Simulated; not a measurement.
`[OH][SnH2][CH2][SiH3]` + `CCF` → `FCCC[SiH3]` + `[OH][SnH3]`  (formal exchange of groups at a C–Sn bond)

Program: an electronic-structure code. Geometries: PBE0-D4/def2-TZVP. ΔE: electronic, gas phase. CCSD(T)/CBS is the MP2 limit (def2-TZVPP, def2-QZVPP) plus CCSD(T) − MP2 in def2-TZVPP, frozen cores. Functionals use def2-TZVPP. B3LYP here is the variant with VWN-RPA as its local correlation; programs differ in this. Elements past krypton have def2 core potentials. For Sn outer-core shells are correlated without core-valence functions, which leaves a few kJ/mol of doubt a bond. Each species was taken in one conformer, which may not be the lowest.

Question: Is it downhill or uphill in electronic energy at CCSD(T)/CBS, and by how much? (An estimate is asked.)

Answer: the program gave: Uphill: ΔE = +0.53 eV.

Question: What do these levels give: PBE-D4, PBE0-D4, ωB97X-V, ωB97M-V, B2PLYP, PBE, B3LYP, SCS-MP2/def2-TZVPP, CCSD/def2-TZVPP, HF/def2-QZVPP, SCS-MP2/def2-QZVPP, CCSD/CBS(def2)? (An estimate is asked.)

Answer: Computed: PBE-D4 0.45, PBE0-D4 0.44, ωB97X-V 0.42, ωB97M-V 0.44, B2PLYP 0.47, PBE 0.44, B3LYP 0.44, SCS-MP2/def2-TZVPP 0.50, CCSD/def2-TZVPP 0.46, HF/def2-QZVPP 0.40, SCS-MP2/def2-QZVPP 0.53, CCSD/CBS(def2) 0.52 eV.

Largest T1 diagnostic among the species: 0.014.

In def2-TZVPP, CCSD(T) changes the Hartree–Fock value by +0.09 eV (the triples alone add +0.02 eV) and MP2 changes it by +0.15 eV.

Wall-clock times of runs on species here (6 to 14 atoms): PBE-D4/def2-TZVPP single point (4 runs), 0.8 to 3.1 s each; wB97X-V/def2-TZVPP single point (4 runs), 2.5 to 9.5 s each; PBE0-D4/def2-TZVP vibrational analysis (2 runs), 21 to 30 s each; CCSD(T)/def2-TZVPP single point (4 runs), 9 s to 5 min each. They ran on 2 to 4 threads of Arm Neoverse V1 or Arm Neoverse V2 (where recorded). Some hosts were shared, and the program was a development build.
